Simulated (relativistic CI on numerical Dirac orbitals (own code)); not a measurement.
## Energy levels of Rg¹⁰⁸⁺

These numbers are calculated, not measured: Dirac-Coulomb-Breit CI, separate exchange-only KLI orbitals for each configuration, model QED, unscaled Slater integrals (own radial code, finite nucleus).

CI space (outside the closed core 1s2): 2s, 2p, 3s, 3p, 3d, 4s, 4p, 4d, 4f, 5s, 5p, 5d, 5f, 5g, 6s, 6p, 6d. Levels of other configurations are missing.

The lowest level is 2s 2S_1/2, with 100 % of that term; Hund's rules for 2s give 2S with J = 1/2, in agreement.

```tsv
No.	Configuration	Term	J	E (eV)	%	Next component (%)	Lifetime (s)
1	2s	2S	1/2	0.0	100		
2	2p	2P°	1/2	305.7	100		9.27e-11
3	2p	2P°	3/2	11422.7	100		1.19e-15
4	3s	2S	1/2	31183.5	100		3.57e-16
5	3p	2P°	1/2	31249.5	100		1.73e-16
6	3p	2P°	3/2	34574.8	100		5.83e-16
7	3d	2D	3/2	34579.0	100		8.71e-17
8	3d	2D	5/2	35289.4	100		1.10e-16
9	4s	2S	1/2	41527.9	100		5.75e-16
10	4p	2P°	1/2	41552.0	100		3.12e-16
11	4p	2P°	3/2	42925.7	100		8.75e-16
12	4d	2D	3/2	42927.9	100		1.96e-16
13	4f	2F°	5/2	43231.0	100		4.54e-16
14	4d	2D	5/2	43231.7	100		2.52e-16
15	4f	2F°	7/2	43371.6	100		4.92e-16
16	5s	2S	1/2	46097.2	100		9.71e-16
17	5p	2P°	1/2	46108.6	100		5.55e-16
18	5p	2P°	3/2	46797.8	100		1.41e-15
19	5d	2D	3/2	46799.0	100		3.74e-16
20	5f	2F°	5/2	46954.4	100		8.58e-16
21	5d	2D	5/2	46954.8	100		4.82e-16
22	5g	2G	7/2	47026.8	100		1.56e-15
23	5f	2F°	7/2	47027.0	100		9.34e-16
24	5g	2G	9/2	47069.0	100		1.62e-15
25	6s	2S	1/2	48494.6	100		1.57e-15
26	6p	2P°	1/2	48500.9	100		9.16e-16
27	6p	2P°	3/2	48893.1	100		2.20e-15
28	6d	2D	3/2	48893.9	100		6.41e-16
29	6d	2D	5/2	48983.8	100		8.23e-16
```

Energies count from the lowest computed level; ° marks odd parity; lifetimes are radiative, by E1, M1, E2, M2 decay to levels of this space only.

The mean weight of the leading LS term, summed over parents, in these 29 levels is 100 %, and that of the leading jj configuration (from the same eigenvectors) 100 %.

At this charge energies of transitions that change n are usually good to better than 1 %, and those within a shell (Δn = 0) to a few per cent.

Cost: the run behind this took 0.85 s (wall time) on one thread (processor not recorded).
